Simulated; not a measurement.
The same path of C$_{2}$H$_{7}$ClSi$_{2}$ (12 atoms, charge 0, multiplicity 1) was run twice with different band settings. Lost on the way: Si2–H12. The coordinate that changes most is the dihedral H9–C4–Si5–H11.

The calculation used RKS PBE0-D4/6-31G*.

Relaxed end points:

```xyz
12
Properties=species:S:1:pos:R:3
C -1.090 -0.226 1.316
Si 0.511 -0.112 0.377
Cl 2.108 -0.670 1.559
C 0.633 -0.568 -1.385
Si 0.745 1.390 -1.655
H -1.921 0.060 0.663
H -1.082 0.438 2.186
H -1.249 -1.251 1.665
H -0.256 -1.040 -1.805
H 1.542 -1.095 -1.678
H -0.746 1.587 -1.353
H 0.882 1.430 0.145
```

```xyz
12
Properties=species:S:1:pos:R:3
C -1.120 -0.498 1.571
Si 0.396 -0.104 0.553
Cl 2.122 -0.626 1.580
C 0.423 -0.550 -1.278
Si 0.538 1.372 -1.140
H -2.021 -0.225 1.011
H -1.115 0.063 2.511
H -1.161 -1.568 1.802
H -0.490 -0.968 -1.709
H 1.309 -1.051 -1.671
H 1.833 1.965 -1.561
H -0.638 2.136 -1.636
```

Common settings: spring 5.0 eV/Å²; optimiser quadratic models (default); start path through a guess of the saddle point; force threshold 0.03 eV/Å; iteration limit 60; end points relaxed.

| run | movable images | climbing image |
| --- | --- | --- |
| 1 | 9 | yes |
| 2 | 8 | no |

Q: What does each run give, and how far can it be trusted?

A: Run 1: converged after 14 iterations, highest image 1.230 eV above the first end. The profile has 2 maxima (images 2, 7) with wells between them (image 4): this band takes more than one step, which may be the mechanism or a detour left from its start path. A vibrational analysis at the climbing image gives one clearly imaginary mode, 619i cm⁻¹: a first-order saddle point.
Run 2: converged after 14 iterations, highest image 1.230 eV above the first end. The profile has 2 maxima (images 2, 6) with wells between them (image 3): this band takes more than one step, which may be the mechanism or a detour left from its start path. No image climbed, so the highest image needn't sit at the top of the path.
The orbitals stay closed-shell, which can raise the energy where a bond breaks towards radicals; this wasn't checked here.

Wall time of the runs: PBE0-D4/6-31G* relaxation (2 runs, 12 atoms), 26 to 29 s each; PBE0-D4/6-31G* vibrational analysis, 74 s; PBE0-D4/6-31G* path search (2 runs, 12 atoms), 2.8 to 3.1 min each. They ran on 2 threads of AMD EPYC 9B45 (Zen 5). Launch command: `dft run input.yaml --threads 2 --pin off --max-ram 3072MiB --backend cpu --events-out ev --progress --plain --runs-dir out`. The times give a sense of scale, and aren't a controlled comparison. The hosts were shared, so the times are rough. The program was a development build.
